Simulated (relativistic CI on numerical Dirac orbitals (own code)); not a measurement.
## Radial parameters of Fr X

Computed by Dirac-Coulomb-Breit CI, KLI orbitals optimised for each configuration, a model potential for QED, unscaled Slater integrals (own radial code, finite nucleus).

Slater integrals F^k, G^k are unscaled and averaged over j, outside the closed core [Kr] 4d10 4f14 5s2; ζ comes from projecting the Hamiltonian with its Breit term on Σ l·s of the shell.

- 5p⁶5d⁹6s: ζ(5d) = 16585, G^2(5d,6s) = 28177 cm⁻¹; <r>(5d) = 0.9918, <r^2>(5d) = 1.112, <r>(6s) = 1.535, <r^2>(6s) = 2.611 (bohr units).
- 5p⁶5d⁹5f: ζ(5d) = 16524, F^2(5d,5f) = 78500, F^4(5d,5f) = 50621, G^1(5d,5f) = 91890, G^3(5d,5f) = 57090, G^5(5d,5f) = 40816, ζ(5f) = 851.28 cm⁻¹; <r>(5d) = 0.993, <r^2>(5d) = 1.114, <r>(5f) = 1.394, <r^2>(5f) = 2.226 (bohr units).
- 5p⁶5d⁹6p: ζ(5d) = 16763, F^2(5d,6p) = 50450, G^1(5d,6p) = 16939, G^3(5d,6p) = 16115, ζ(6p) = 44713 cm⁻¹; <r>(5d) = 0.9895, <r^2>(5d) = 1.107, <r>(6p) = 1.746, <r^2>(6p) = 3.386 (bohr units).

In this model ζ of a weakly bound d, f or g electron outside closed shells comes out too small, for d by up to a factor of two or three and at times with the wrong sign; that of an outer p electron is too small as well.

Averages of the first 10 configurations, taken without configuration mixing, which lowers the lowest level and can move excited configurations by several eV; other configurations of the list can lie among them:

```tsv
Configuration	Parity	States	Average energy above the lowest level (eV)
5p⁶5d¹⁰	even	1	0.0
5p⁶5d⁹6s	even	20	43.9
5p⁶5d⁹5f	odd	140	80.8
5p⁶5d⁹6p	odd	60	66.6
5p⁶5d⁹5g	even	180	125.3
5p⁶5d⁹6d	even	100	94.2
5p⁵5d¹⁰5f	even	84	180.6
5p⁶5d⁹7s	even	20	104.2
5p⁶5d⁹7p	odd	60	113.9
5p⁶5d⁹6f	odd	140	120.8
```

Run time: the calculation behind this needed 1.3 s of wall time on one thread of Arm Neoverse V1. The host was shared with other jobs, which can slow a run.
